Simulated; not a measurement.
Species: Es10+. Configuration: [Hg] 5f7 6p2. All-electron calculation, non-relativistic Kohn-Sham, TPSS, spin-polarised, spherical densities, point nucleus; open shells are filled with parallel spins first (spin-orbit coupling, left out, can overturn this in heavy ions); meta-GGA in the generalised Kohn-Sham scheme; relativity is left out, which matters for an element this heavy. Program: a radial shooting solver on a logarithmic mesh with Libxc functionals.

Radial electron density D(r) = 4 pi r^2 rho(r):

```
   r/bohr * D(r) (the largest magnitude, 186, reaches the edge; | marks zero)
 0.000784 |*
0.0009054 | *
 0.001046 | *
 0.001208 |  *
 0.001395 |   *
 0.001611 |    *
  0.00186 |     *
 0.002148 |       *
 0.002481 |         *
 0.002865 |           *
 0.003309 |              *
 0.003821 |                 *
 0.004413 |                    *
 0.005097 |                        *
 0.005886 |                           *
 0.006798 |                               *
 0.007851 |                                  *
 0.009067 |                                    *
  0.01047 |                                     *
  0.01209 |                                     *
  0.01397 |                                    *
  0.01613 |                                   *
  0.01863 |                                   *
  0.02151 |                                   *
  0.02484 |                                     *
  0.02869 |                                         *
  0.03314 |                                              *
  0.03827 |                                                   *
   0.0442 |                                                      *
  0.05104 |                                                      *
  0.05895 |                                                   *
  0.06808 |                                                *
  0.07862 |                                               *
   0.0908 |                                                 *
   0.1049 |                                                    *
   0.1211 |                                                      *
   0.1399 |                                                  *
   0.1615 |                                           *
   0.1865 |                                     *
   0.2154 |                                     *
   0.2488 |                                        *
   0.2873 |                                        *
   0.3318 |                                  *
   0.3832 |                        *
   0.4426 |                *
   0.5111 |             *
   0.5903 |              *
   0.6817 |             *
   0.7873 |           *
   0.9093 |       *
     1.05 |     *
    1.213 |   *
    1.401 | *
    1.617 |*
    1.868 |*
    2.157 *
    2.491 *
    2.877 *
    3.323 *
    3.838 *
```

D(r) has 5 maxima, at r = 0.0115, 0.0471, 0.117, 0.270, 0.629 bohr, and minima at 0.0194, 0.0768, 0.200, 0.524 bohr, inside which lie 1.91, 11.39, 31.12, 62.10 electrons.

Time and hardware: the calculation behind this took 0.24 s of wall time on one thread (processor not recorded).
